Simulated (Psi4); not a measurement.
Intended: niobium atom (Nb), sextet (core potentials on Nb), HF/def2-SVP run with Psi4.

Input for Psi4:
```
memory 2 GB

molecule {
0 6
Nb    0.00000000    0.00000000    0.00000000
}

set {
  basis def2-svp
  reference uhf
  scf_type rijcosx
}

energy('scf')
print_variables()
```

What the program printed (banner, timings and long lists left out):

```
Traceback (most recent call last):
  File "psi4", line 375, in <module>
  File "<string>", line 22, in <module>

RuntimeError:
Fatal Error: RIJCOSX is not a valid choice
The most recent 5 function calls were:

psi::PsiException::PsiException(std::__cxx11::basic_string<char, std::char_traits<char>, std::allocator<char> >, char const*, int)
psi::Data::assign(std::__cxx11::basic_string<char, std::char_traits<char>, std::allocator<char> >)
psi::Options::set_global_str(std::__cxx11::basic_string<char, std::char_traits<char>, std::allocator<char> > const&, std::__cxx11::basic_string<char, std::char_traits<char>, std::allocator<char> > const&)

Printing out the relevant lines from the Psithon --> Python processed input file:
    Nb    0.00000000    0.00000000    0.00000000
    """)
    core.IO.set_default_namespace("")
    core.set_global_option("BASIS", "def2-svp")
    core.set_global_option("REFERENCE", "uhf")
--> core.set_global_option("SCF_TYPE", "rijcosx")
    energy('scf')
    print_variables()

!----------------------------------------------------------------------------------!
!                                                                                  !
! Fatal Error: RIJCOSX is not a valid choice                                       !
! The most recent 5 function calls were:                                           !
! psi::PsiException::PsiException(std::__cxx11::basic_string<char,                 !
!     std::char_traits<char>, std::allocator<char> >, char const*, int)            !
! psi::Data::assign(std::__cxx11::basic_string<char, std::char_traits<char>,       !
!     std::allocator<char> >)                                                      !
! psi::Options::set_global_str(std::__cxx11::basic_string<char,                    !
!     std::char_traits<char>, std::allocator<char> > const&,                       !
!     std::__cxx11::basic_string<char, std::char_traits<char>,                     !
!     std::allocator<char> > const&)                                               !
!                                                                                  !
!----------------------------------------------------------------------------------!
```

**Question.** Diagnose this run.

**Answer.** scf_type has a value that isn't offered. The program stops before any SCF cycle: `Fatal Error: RIJCOSX is not a valid choice`. Mend: df, pk, direct or cd, or the default.
```diff
   reference uhf
-  scf_type rijcosx
 }
```
The mended run converges to -56.24864 Eh.
